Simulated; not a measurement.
BMe2(OEt) (C₄H₁₁BO), 17 atoms. Hardware: 4 threads of Arm Neoverse V2 on a shared host.

Correlated methods freeze 6 core orbitals.

(1) How many basis functions does each of these runs have, and roughly what does it cost? PBE-D4/def2-TZVP, charge 0 triplet at the geometry of the charge 0 singlet, energy, from earlier orbitals; PBE-D4/def2-TZVP, charge 1 doublet at the geometry of the charge 0 singlet, energy, from earlier orbitals; r2SCAN-D4/def2-TZVP, charge 0 singlet, energy and forces, from earlier orbitals; PBE-D4/def2-TZVP, charge 0 singlet, energy, from earlier orbitals; PBE0-D4/def2-TZVP, charge 1 doublet at the geometry of the charge 0 singlet, energy; r2SCAN-D4/def2-TZVP, charge 0 triplet at the geometry of the charge 0 singlet, energy, from earlier orbitals; ωB97X-V/def2-TZVP, charge 0 singlet, energy, from earlier orbitals; PBE-QIDH/def2-TZVP, charge 0 singlet, energy, from earlier orbitals; r2SCAN-D4/def2-SVP, charge 0 singlet, relaxation, 7 steps; PBE-D4/def2-SVP, charge 0 singlet, energy, from earlier orbitals; CCSD(T)/def2-SVP, charge 0 singlet, energy, from earlier orbitals; ωB97X-V/def2-TZVP, charge 1 doublet at the geometry of the charge 0 singlet, energy, from earlier orbitals.

Answers

(1) Other jobs shared the machine, so times can vary by a factor of up to 3. A dash marks memory too small to be measured apart from the calling script's.

```tsv
run	functions	fitting or Cholesky vectors	wall time	peak host memory (GiB)
PBE-D4/def2-SVP, charge 0 singlet, energy, from earlier orbitals	139	1567	1.3 s	–
PBE-D4/def2-TZVP, charge 0 singlet, energy, from earlier orbitals	252	1524	2.2 s	–
PBE-D4/def2-TZVP, charge 1 doublet at the geometry of the charge 0 singlet, energy, from earlier orbitals	252	1524	5.5 s	–
r2SCAN-D4/def2-TZVP, charge 0 singlet, energy and forces, from earlier orbitals	252	1524	5.5 s	–
PBE-D4/def2-TZVP, charge 0 triplet at the geometry of the charge 0 singlet, energy, from earlier orbitals	252	1524	6.5 s	–
PBE-QIDH/def2-TZVP, charge 0 singlet, energy, from earlier orbitals	252	1741	6.5 s	0.6
ωB97X-V/def2-TZVP, charge 0 singlet, energy, from earlier orbitals	252	1524	9 s	0.76
PBE0-D4/def2-TZVP, charge 1 doublet at the geometry of the charge 0 singlet, energy	252	1524	9.5 s	0.7
r2SCAN-D4/def2-TZVP, charge 0 triplet at the geometry of the charge 0 singlet, energy, from earlier orbitals	252	1524	11 s	–
r2SCAN-D4/def2-SVP, charge 0 singlet, relaxation, 7 steps	139	1567	13 s	–
CCSD(T)/def2-SVP, charge 0 singlet, energy, from earlier orbitals	139	1431	24 s	1.1
ωB97X-V/def2-TZVP, charge 1 doublet at the geometry of the charge 0 singlet, energy, from earlier orbitals	252	1524	47 s	1.4
```
